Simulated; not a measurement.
# Ligand exchange: GeH2(CH3)Cl + C2H3I → GeH2(CH3)I + C2H3Cl

Species: GeH2(CH3)Cl, singlet; C2H3I `C=CI`, singlet; GeH2(CH3)I, singlet; C2H3Cl `C=CCl`, singlet. The partners trade Cl for I: Ge–Cl and C–I bonds give way to Ge–I and C–Cl.

Shapes, held fixed at every level: PBE0-D4/def2-TZVP. Programs: an electronic-structure code. The zero-point and thermal change to 298 K, harmonic and unscaled (PBE0-D4/def2-TZVP), is +1.1 kJ/mol.

(1) Estimate ΔH(298 K) of this reaction.

## Answers

(1) The highest level, CCSD(T)/def2-TZVPP, gives ΔH(298 K) = +5.9 kJ/mol; the levels span -7.8 to +5.9. They disagree on the sign: 2 of 8 are positive. The column of differences is taken from that level and isn't an error. No measured value is set beside it here. For atoms past krypton def2 sets carry core potentials with scalar relativity. Relativity is left out for Ge unless named. Correlated rows may include outer-core shells of Ge, I, which these sets cover unevenly. Core time is wall time times threads, on shared x86 and Arm servers, and rough.

| level | kind | ΔH(298 K) (kJ/mol) | less CCSD(T)/def2-TZVPP | core time (sum over the molecules) |
| --- | --- | --- | --- | --- |
| HF/def2-TZVPP | Hartree–Fock | -0.1 | -6.0 | – |
| SPW92/def2-TZVPP | LDA | -7.8 | -13.7 | 12 s |
| r2SCAN-D4/def2-TZVPP | meta-GGA | -1.4 | -7.3 | 36 s |
| B3LYP-D4/def2-TZVPP | global hybrid | +0.3 | -5.6 | 31 s |
| BHLYP-D4/def2-TZVPP | global hybrid | -1.3 | -7.2 | 23 s |
| PBE0-D4/def2-TZVPP | global hybrid | -4.5 | -10.4 | 22 s |
| CCSD(T)/def2-SVP | coupled cluster or CI | -4.6 | -10.5 | 30 s |
| CCSD(T)/def2-TZVPP | coupled cluster or CI | +5.9 | 0.0 | 8.9 min |

Cost: 32 timed runs behind this (inputs of 6 to 8 atoms) took 0.3 s to 1.7 min of wall time each (median 1.8 s), on 2 to 4 threads of various Arm Neoverse and Intel Xeon processors (where recorded). Among them: PBE0-D4/def2-TZVPP single point (4 runs), 0.6 to 3.5 s each; PBE0-D4/def2-TZVP vibrational analysis (4 runs), 15 s to 1.7 min each. The times give a sense of scale, and aren't a controlled comparison. Some hosts were shared, so the times are rough. The program was a development build.
